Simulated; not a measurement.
Species: the caesium ion Cs14+. Configuration: [Kr] 4d(3/2: 3, 5/2: 2). Calculated with a radial shooting solver on a logarithmic mesh with Libxc functionals: Dirac Kohn-Sham, BLYP, spin-unpolarised, spherical densities, finite nucleus; Fermi nuclear charge, rms radius 4.8041 fm.

Unscreened Slater integrals over Kohn-Sham orbitals (cm^-1). Large and small components are both included.

F0(4d5/2,4d5/2): 263780
F2(4d5/2,4d5/2): 135690
F4(4d5/2,4d5/2): 91653
F0(4d5/2,4d3/2): 264980
F2(4d5/2,4d3/2): 136230
G2(4d5/2,4d3/2): 136030
G4(4d5/2,4d3/2): 91887
F0(4d5/2,4p3/2): 270970
F2(4d5/2,4p3/2): 140350
G1(4d5/2,4p3/2): 177730
G3(4d5/2,4p3/2): 112260
F0(4d5/2,4p1/2): 274940
G3(4d5/2,4p1/2): 113130
F0(4d3/2,4d3/2): 266200
F2(4d3/2,4d3/2): 136800
F0(4d3/2,4p3/2): 272270
F2(4d3/2,4p3/2): 141040
G1(4d3/2,4p3/2): 178290
G3(4d3/2,4p3/2): 112710
F0(4d3/2,4p1/2): 276330
G1(4d3/2,4p1/2): 181090
F0(4p3/2,4p3/2): 279170
F2(4p3/2,4p3/2): 147150
F0(4p3/2,4p1/2): 283520
G2(4p3/2,4p1/2): 148550
F0(4p1/2,4p1/2): 288180

Timing: the run behind this took 0.1 s (wall time) on one thread (processor not recorded).
